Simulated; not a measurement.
Pulling on the Si1–H2 bond in H2OSi (SMILES O[SiH]) (multiplicity 1 held, fragments rigid). Energies count from the point at 1.545 Å.
Geometry at that point (charge 0, multiplicity 1):
```xyz
4

Si    -0.378    -0.335     0.394
H     -1.537    -0.168    -0.614
O      0.783     0.496    -0.450
H      0.564     0.885    -1.304
```

```json
[
 {"level": "R-HF/cc-pV(D+d)Z", "energy at R = 4.946 Å (eV)": "6.210", "cost": "-"},
 {"level": "U-HF/cc-pV(D+d)Z", "energy at R = 4.946 Å (eV)": "2.498", "cost": "-"},
 {"level": "R-MP2/cc-pV(D+d)Z", "energy at R = 4.946 Å (eV)": "4.577", "cost": "-"},
 {"level": "U-MP2/cc-pV(D+d)Z", "energy at R = 4.946 Å (eV)": "3.024", "cost": "-"},
 {"level": "R-SCS-MP2/cc-pV(D+d)Z", "energy at R = 4.946 Å (eV)": "4.296", "cost": "-"},
 {"level": "U-SCS-MP2/cc-pV(D+d)Z", "energy at R = 4.946 Å (eV)": "3.120", "cost": "-"},
 {"level": "R-CCSD/cc-pV(D+d)Z", "energy at R = 4.946 Å (eV)": "3.629", "cost": "-"},
 {"level": "U-CCSD/cc-pV(D+d)Z", "energy at R = 4.946 Å (eV)": "3.216", "cost": "-"},
 {"level": "R-CCSD(T)/cc-pV(D+d)Z", "energy at R = 4.946 Å (eV)": "2.417", "cost": "-"},
 {"level": "U-CCSD(T)/cc-pV(D+d)Z", "energy at R = 4.946 Å (eV)": "3.223", "cost": "-"},
 {"level": "R-CCSDT/cc-pV(D+d)Z", "energy at R = 4.946 Å (eV)": "3.244", "cost": "-"},
 {"level": "R-CCSDT(Q)/cc-pV(D+d)Z", "energy at R = 4.946 Å (eV)": "3.191", "cost": "-"},
 {"level": "CASSCF(2,2)/cc-pV(D+d)Z", "energy at R = 4.946 Å (eV)": "2.983", "cost": "-"},
 {"level": "SC-NEVPT2 on CASSCF(2,2)/cc-pV(D+d)Z", "energy at R = 4.946 Å (eV)": "3.033", "cost": "×1"},
 {"level": "FIC-NEVPT4(SD) on CASSCF(2,2)/cc-pV(D+d)Z", "energy at R = 4.946 Å (eV)": "3.149", "cost": "×1"},
 {"level": "FIC-MRCISD on CASSCF(2,2)/cc-pV(D+d)Z", "energy at R = 4.946 Å (eV)": "3.197", "cost": "-"},
 {"level": "FIC-MRCISD+Q on CASSCF(2,2)/cc-pV(D+d)Z", "energy at R = 4.946 Å (eV)": "3.215", "cost": "×2"}
]
```

The rows run from 2.417 (R-CCSD(T)/cc-pV(D+d)Z) to 6.210 eV (R-HF/cc-pV(D+d)Z). In cc-pV(D+d)Z the value moves R-HF 6.210, R-MP2 4.577, R-CCSD 3.629, R-CCSD(T) 2.417, a shift of -3.793 from R-HF to R-CCSD(T). At this distance coupled cluster on a closed-shell reference fails: R-CCSD ends too high and R-CCSD(T) has turned over and ends too low, so neither is the bond's true energy (U-CCSD(T) gives 3.223 eV and FIC-MRCISD+Q 3.215 eV).

Restricted levels (R-, RO-) in cc, def2 and unpolarised 6-31G sets keep to the state of the molecule at rest. Unrestricted levels (U-) break spin symmetry where that is lower. Active spaces are followed from a long bond inwards. Curves can end on different states.

Correlated levels freeze the cores.

Doubts at one or more of the structures used: a restricted determinant that unrestricted orbitals would lower (R-HF/cc-pV(D+d)Z, R-MP2/cc-pV(D+d)Z, R-SCS-MP2/cc-pV(D+d)Z, R-CCSD/cc-pV(D+d)Z, R-CCSD(T)/cc-pV(D+d)Z, R-CCSDT/cc-pV(D+d)Z, R-CCSDT(Q)/cc-pV(D+d)Z); a spin-contaminated determinant (U-HF/cc-pV(D+d)Z, U-MP2/cc-pV(D+d)Z, U-SCS-MP2/cc-pV(D+d)Z, U-CCSD/cc-pV(D+d)Z, U-CCSD(T)/cc-pV(D+d)Z); other coupled-cluster roots lie near (R-CCSD/cc-pV(D+d)Z, R-CCSD(T)/cc-pV(D+d)Z, R-CCSDT/cc-pV(D+d)Z, R-CCSDT(Q)/cc-pV(D+d)Z); T1 above 0.05 (R-CCSD/cc-pV(D+d)Z, R-CCSD(T)/cc-pV(D+d)Z, R-CCSDT/cc-pV(D+d)Z, R-CCSDT(Q)/cc-pV(D+d)Z).

Programs: an electronic-structure code with Gaussian orbitals. Values without a source in brackets are computed.

Costs are rough ratios of core time to SC-NEVPT2 on CASSCF(2,2)/cc-pV(D+d)Z (about 1.1 s over the structures, on one shared machine); a dash marks a level with no comparable run of its own.
